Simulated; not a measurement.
Complexes of Ni with 8 d electrons: gap (eV) at several levels, gas phase, relaxed structures. Core potentials for I in the def2 sets, no spin–orbit coupling. HOMO and LUMO are taken over both spins. Singlets are spin-restricted. Names give formal oxidation states. A dash marks a value that wasn't run or was left out as unsound. The structures are stationary points that may keep the symmetry of their start. Remarks come from the PBE and PBE0 runs and from stability tests at other levels; not every state was tested.

```json
{"species": "[Ni(NH3)(H2O)5]2+ (NiNO5H13²⁺)", "state": "triplet", "geometry": "r2SCAN-D4/def2-SVP", "PBE-D4/def2-SVP": "1.98", "r2SCAN-D4/def2-TZVP": "3.62", "PBE0-D4/def2-SVP": "7.29", "PBE0-D4/def2-TZVP": "7.14", "remarks": "–"}
{"species": "[Ni(NCMe)(NH3)5]2+ (C2H18N6Ni²⁺)", "state": "triplet", "geometry": "PBE-D4/def2-SVP", "PBE-D4/def2-SVP": "2.20", "r2SCAN-D4/def2-TZVP": "3.57", "PBE0-D4/def2-SVP": "6.93", "PBE0-D4/def2-TZVP": "6.73", "remarks": "–"}
{"species": "trans-NiCl2(NH3)2 (NiN2Cl2H6)", "state": "singlet", "geometry": "PBE-D4/def2-SVP", "PBE-D4/def2-SVP": "1.22", "r2SCAN-D4/def2-TZVP": "1.84", "PBE0-D4/def2-SVP": "5.04", "PBE0-D4/def2-TZVP": "–", "remarks": "restricted SCF unstable"}
{"species": "cis-NiBr2(NH3)2 (NiBr2N2H6)", "state": "singlet", "geometry": "PBE-D4/def2-SVP", "PBE-D4/def2-SVP": "1.25", "r2SCAN-D4/def2-TZVP": "1.77", "PBE0-D4/def2-SVP": "4.53", "PBE0-D4/def2-TZVP": "–", "remarks": "triplet 0.80 eV lower at PBE0-D4/def2-TZVP (not tabulated), restricted SCF unstable"}
{"species": "cis-NiCl2(SeMe2)2 (C4H12Cl2NiSe2)", "state": "singlet", "geometry": "PBE-D4/def2-SVP", "PBE-D4/def2-SVP": "1.40", "r2SCAN-D4/def2-TZVP": "1.89", "PBE0-D4/def2-SVP": "4.56", "PBE0-D4/def2-TZVP": "4.45", "remarks": "triplet lower at PBE0, restricted SCF unstable in HF"}
{"species": "Ni(bpy)I2 (C10H8I2N2Ni)", "state": "singlet", "geometry": "PBE-D4/def2-SVP", "PBE-D4/def2-SVP": "0.96", "r2SCAN-D4/def2-TZVP": "1.30", "PBE0-D4/def2-SVP": "2.29", "PBE0-D4/def2-TZVP": "2.42", "remarks": "triplet lower at PBE0, restricted SCF unstable in HF"}
{"species": "[Ni(dmso-O)(NH3)5]2+ (C2H21N5NiOS²⁺)", "state": "triplet", "geometry": "r2SCAN-D4/def2-SVP", "PBE-D4/def2-SVP": "2.14", "r2SCAN-D4/def2-TZVP": "3.47", "PBE0-D4/def2-SVP": "6.70", "PBE0-D4/def2-TZVP": "6.44", "remarks": "–"}
{"species": "NiBr2(PH3)2 (NiP2H6Br2)", "state": "singlet", "geometry": "PBE-D4/def2-SVP", "PBE-D4/def2-SVP": "1.31", "r2SCAN-D4/def2-TZVP": "1.86", "PBE0-D4/def2-SVP": "4.47", "PBE0-D4/def2-TZVP": "4.40", "remarks": "–"}
{"species": "[Ni(MeOH)6]2+ (C6H24NiO6²⁺)", "state": "triplet", "geometry": "PBE-D4/def2-SVP", "PBE-D4/def2-SVP": "1.99", "r2SCAN-D4/def2-TZVP": "3.45", "PBE0-D4/def2-SVP": "6.88", "PBE0-D4/def2-TZVP": "6.69", "remarks": "–"}
```

Problem. Estimate the column for PBE-D4/def2-TZVP.

Solution. [Ni(NH3)(H2O)5]2+ (NiNO5H13²⁺) 1.99; [Ni(NCMe)(NH3)5]2+ (C2H18N6Ni²⁺) 2.11; trans-NiCl2(NH3)2 (NiN2Cl2H6) 1.37; cis-NiBr2(NH3)2 (NiBr2N2H6) 1.36; cis-NiCl2(SeMe2)2 (C4H12Cl2NiSe2) 1.55; Ni(bpy)I2 (C10H8I2N2Ni) 1.08; [Ni(dmso-O)(NH3)5]2+ (C2H21N5NiOS²⁺) 2.02; NiBr2(PH3)2 (NiP2H6Br2) 1.49; [Ni(MeOH)6]2+ (C6H24NiO6²⁺) 1.99.

Cost: 91 timed runs behind this (inputs of 11 to 37 atoms) needed 1.6 s to 4 min of wall time each (median 6.5 s), on 2 to 4 threads of various AMD EPYC, Arm Neoverse and Intel Xeon processors, plus one NVIDIA H100 GPU for 50 of the runs. Among them: PBE-D4/def2-SVP single point (9 runs, 11 to 37 atoms), 1.6 to 8.5 s each on 2 to 4 threads, plus one NVIDIA H100 GPU for 5 of the runs; PBE-D4/def2-TZVP single point (23 runs, 11 to 37 atoms), 2.7 to 54 s each on 2 to 4 threads, plus one NVIDIA H100 GPU for 12 of the runs; r2SCAN-D4/def2-TZVP single point (23 runs, 11 to 37 atoms), 3.7 to 51 s each on 2 to 4 threads, plus one NVIDIA H100 GPU for 12 of the runs; r2SCAN-D4/def2-SVP relaxation (2 runs, 20 to 31 atoms), 36 s to 1.8 min each on one NVIDIA H100 GPU, with 2 threads. Each time covers all that its run computed. The hosts and some GPUs were shared with other jobs. The program was a development build.
